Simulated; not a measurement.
```yaml
crystal:
  periodic: [false, false, false]
  atoms:
    - {symbol: Al, position_ang: [0.004093, 0.001788, -0.092312]}
    - {symbol: C, position_ang: [-0.131125, -0.040620, 2.920306]}
    - {symbol: N, position_ang: [-0.076252, -0.023232, 1.694546]}
    - {symbol: O, position_ang: [0.093075, 0.027516, -2.061751]}
    - {symbol: O, position_ang: [1.956459, 0.245262, -0.068329]}
    - {symbol: O, position_ang: [-1.942253, -0.240286, -0.250221]}
    - {symbol: O, position_ang: [-0.228494, 1.969077, -0.372843]}
    - {symbol: O, position_ang: [0.263851, -1.957926, -0.404852]}
    - {symbol: S, position_ang: [-0.201372, -0.062683, 4.486710]}
    - {symbol: H, position_ang: [0.207829, -0.761060, -2.633282]}
    - {symbol: H, position_ang: [0.032664, 0.828103, -2.624785]}
    - {symbol: H, position_ang: [2.358783, 0.287032, 0.828174]}
    - {symbol: H, position_ang: [2.660362, 0.358991, -0.741907]}
    - {symbol: H, position_ang: [-2.421752, -0.303758, 0.606184]}
    - {symbol: H, position_ang: [-2.584353, -0.333601, -0.985811]}
    - {symbol: H, position_ang: [0.445573, 2.565073, 0.022114]}
    - {symbol: H, position_ang: [-1.094097, 2.368164, -0.134421]}
    - {symbol: H, position_ang: [-0.445056, -2.563678, -0.095076]}
    - {symbol: H, position_ang: [1.102066, -2.364162, -0.092464]}
basis:
  gaussian: {orbitals: cc-pVDZ, final_grid: {core_spheres: 8, valence_spheres: 7, degree: 23}}
total_charge: 2
hamiltonian: {xc: {name: PBE0}, dispersion: d3bj}
scf: {max_iter: 3}
```

```sh
$ dft run in.yaml --threads 4 --pin off --events-out ev --progress --plain --max-ram 8704MiB
```

Output, abridged:

```
Error: invalid value for `basis.gaussian`: such a run doesn't read scf.max_iter; remove what it names
```

In this input the input holds a key that doesn't belong there. The input was rejected before any iteration.

Time and hardware: the calculation behind this (19 atoms in its input) lasted 0.05 s of wall time on 4 threads of Arm Neoverse V2. The host was shared with other jobs. The program was a development build.
